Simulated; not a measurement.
Pa, 91 electrons, occupied as [Rn] 5f2 6d1 7s2.

All-electron calculation, scalar-relativistic Kohn-Sham, PBE, spin-polarised, spherical densities, finite nucleus; open shells are filled with parallel spins first (spin-orbit coupling, left out, can overturn this in heavy ions); Fermi nuclear charge, rms radius 5.6995 fm. Program: a radial shooting solver on a logarithmic mesh with Libxc functionals.

Energy parts (hartree):
| part | energy |
|---|---|
| total | -27190.6171 |
| kinetic | 31795.2533 |
| electron-nucleus | -68669.0806 |
| Hartree | 10145.7198 |
| exchange-correlation | -462.5096 |

Orbitals (lengths in bohr, moments of r in powers of bohr; <r^-3> diverges for s and p1/2; r(max) is where P^2 peaks; r(90%) holds 90 % of the orbital's charge):
[
 {"orbital": "1s up", "occ.": "1", "eigenvalue (hartree)": "-4148.570", "r(max)": "0.008291", "<r^-3>": "-", "r(90%)": "0.0257", "<r^4>": "2.077e-07"},
 {"orbital": "1s down", "occ.": "1", "eigenvalue (hartree)": "-4148.571", "r(max)": "0.008291", "<r^-3>": "-", "r(90%)": "0.0257", "<r^4>": "2.077e-07"},
 {"orbital": "2s up", "occ.": "1", "eigenvalue (hartree)": "-772.5249", "r(max)": "0.04913", "<r^-3>": "-", "r(90%)": "0.0910", "<r^4>": "0.00002860"},
 {"orbital": "2s down", "occ.": "1", "eigenvalue (hartree)": "-772.5244", "r(max)": "0.04913", "<r^-3>": "-", "r(90%)": "0.0910", "<r^4>": "0.00002860"},
 {"orbital": "2p up", "occ.": "3", "eigenvalue (hartree)": "-644.6356", "r(max)": "0.04184", "<r^-3>": "45340", "r(90%)": "0.0885", "<r^4>": "0.00002573"},
 {"orbital": "2p down", "occ.": "3", "eigenvalue (hartree)": "-644.6353", "r(max)": "0.04184", "<r^-3>": "45340", "r(90%)": "0.0885", "<r^4>": "0.00002573"},
 {"orbital": "3s up", "occ.": "1", "eigenvalue (hartree)": "-194.3032", "r(max)": "0.1390", "<r^-3>": "-", "r(90%)": "0.221", "<r^4>": "0.001010"},
 {"orbital": "3s down", "occ.": "1", "eigenvalue (hartree)": "-194.2976", "r(max)": "0.1390", "<r^-3>": "-", "r(90%)": "0.221", "<r^4>": "0.001010"},
 {"orbital": "3p up", "occ.": "3", "eigenvalue (hartree)": "-158.6768", "r(max)": "0.1414", "<r^-3>": "10950", "r(90%)": "0.231", "<r^4>": "0.001194"},
 {"orbital": "3p down", "occ.": "3", "eigenvalue (hartree)": "-158.6710", "r(max)": "0.1414", "<r^-3>": "10950", "r(90%)": "0.231", "<r^4>": "0.001194"},
 {"orbital": "3d up", "occ.": "5", "eigenvalue (hartree)": "-127.1324", "r(max)": "0.1156", "<r^-3>": "1229", "r(90%)": "0.217", "<r^4>": "0.0009209"},
 {"orbital": "3d down", "occ.": "5", "eigenvalue (hartree)": "-127.1278", "r(max)": "0.1156", "<r^-3>": "1229", "r(90%)": "0.217", "<r^4>": "0.0009209"},
 {"orbital": "4s up", "occ.": "1", "eigenvalue (hartree)": "-49.13167", "r(max)": "0.3097", "<r^-3>": "-", "r(90%)": "0.466", "<r^4>": "0.02055"},
 {"orbital": "4s down", "occ.": "1", "eigenvalue (hartree)": "-49.12770", "r(max)": "0.3097", "<r^-3>": "-", "r(90%)": "0.466", "<r^4>": "0.02056"},
 {"orbital": "4p up", "occ.": "3", "eigenvalue (hartree)": "-37.48093", "r(max)": "0.3304", "<r^-3>": "2860", "r(90%)": "0.506", "<r^4>": "0.02840"},
 {"orbital": "4p down", "occ.": "3", "eigenvalue (hartree)": "-37.47762", "r(max)": "0.3304", "<r^-3>": "2860", "r(90%)": "0.506", "<r^4>": "0.02840"},
 {"orbital": "4d up", "occ.": "5", "eigenvalue (hartree)": "-25.54072", "r(max)": "0.3337", "<r^-3>": "291.9", "r(90%)": "0.539", "<r^4>": "0.03592"},
 {"orbital": "4d down", "occ.": "5", "eigenvalue (hartree)": "-25.53712", "r(max)": "0.3337", "<r^-3>": "291.8", "r(90%)": "0.539", "<r^4>": "0.03591"},
 {"orbital": "4f up", "occ.": "7", "eigenvalue (hartree)": "-12.82032", "r(max)": "0.2908", "<r^-3>": "64.74", "r(90%)": "0.562", "<r^4>": "0.04256"},
 {"orbital": "4f down", "occ.": "7", "eigenvalue (hartree)": "-12.81471", "r(max)": "0.2908", "<r^-3>": "64.74", "r(90%)": "0.562", "<r^4>": "0.04250"},
 {"orbital": "5s up", "occ.": "1", "eigenvalue (hartree)": "-10.81665", "r(max)": "0.6466", "<r^-3>": "-", "r(90%)": "0.963", "<r^4>": "0.3802"},
 {"orbital": "5s down", "occ.": "1", "eigenvalue (hartree)": "-10.79685", "r(max)": "0.6463", "<r^-3>": "-", "r(90%)": "0.962", "<r^4>": "0.3788"},
 {"orbital": "5p up", "occ.": "3", "eigenvalue (hartree)": "-7.24549", "r(max)": "0.7182", "<r^-3>": "663.0", "r(90%)": "1.09", "<r^4>": "0.6277"},
 {"orbital": "5p down", "occ.": "3", "eigenvalue (hartree)": "-7.21869", "r(max)": "0.7177", "<r^-3>": "665.4", "r(90%)": "1.09", "<r^4>": "0.6245"},
 {"orbital": "5d up", "occ.": "5", "eigenvalue (hartree)": "-3.43435", "r(max)": "0.8156", "<r^-3>": "54.49", "r(90%)": "1.32", "<r^4>": "1.328"},
 {"orbital": "5d down", "occ.": "5", "eigenvalue (hartree)": "-3.39910", "r(max)": "0.8145", "<r^-3>": "54.79", "r(90%)": "1.32", "<r^4>": "1.318"},
 {"orbital": "5f up", "occ.": "2", "eigenvalue (hartree)": "-0.10312", "r(max)": "1.113", "<r^-3>": "4.634", "r(90%)": "2.66", "<r^4>": "29.87"},
 {"orbital": "5f down", "occ.": "0", "eigenvalue (hartree)": "-0.05965", "r(max)": "1.110", "<r^-3>": "4.600", "r(90%)": "2.75", "<r^4>": "39.19"},
 {"orbital": "6s up", "occ.": "1", "eigenvalue (hartree)": "-1.69311", "r(max)": "1.384", "<r^-3>": "-", "r(90%)": "2.14", "<r^4>": "9.311"},
 {"orbital": "6s down", "occ.": "1", "eigenvalue (hartree)": "-1.64652", "r(max)": "1.384", "<r^-3>": "-", "r(90%)": "2.15", "<r^4>": "9.345"},
 {"orbital": "6p up", "occ.": "3", "eigenvalue (hartree)": "-0.84038", "r(max)": "1.653", "<r^-3>": "106.0", "r(90%)": "2.69", "<r^4>": "22.89"},
 {"orbital": "6p down", "occ.": "3", "eigenvalue (hartree)": "-0.79619", "r(max)": "1.653", "<r^-3>": "105.2", "r(90%)": "2.70", "<r^4>": "23.32"},
 {"orbital": "6d up", "occ.": "1", "eigenvalue (hartree)": "-0.09880", "r(max)": "2.450", "<r^-3>": "3.575", "r(90%)": "5.13", "<r^4>": "311.5"},
 {"orbital": "6d down", "occ.": "0", "eigenvalue (hartree)": "-0.06919", "r(max)": "2.502", "<r^-3>": "3.159", "r(90%)": "5.59", "<r^4>": "449.8"},
 {"orbital": "7s up", "occ.": "1", "eigenvalue (hartree)": "-0.16094", "r(max)": "3.526", "<r^-3>": "-", "r(90%)": "5.96", "<r^4>": "547.0"},
 {"orbital": "7s down", "occ.": "1", "eigenvalue (hartree)": "-0.13973", "r(max)": "3.612", "<r^-3>": "-", "r(90%)": "6.21", "<r^4>": "643.0"}
]

The highest occupied level is 6d up at -2.689 eV. The density falls to 0.001 e/bohr^3 at r = 5.41 bohr. Spin moment in Bohr magnetons: 3. Summed over all electrons, <r^2> = 106.6 bohr^2, which gives a Langevin (diamagnetic) susceptibility term of -84.4 x 10^-6 cm^3/mol. The electron density at the nucleus is 6.298e+06 e/bohr^3 (large components only).

Run on one thread of a shared host, so times are rough (Intel(R) Xeon(R) Platinum 8259CL CPU @ 2.50GHz): 0.54 s of CPU time, 0.54 s wall, 15 iterations on 2440 mesh points.
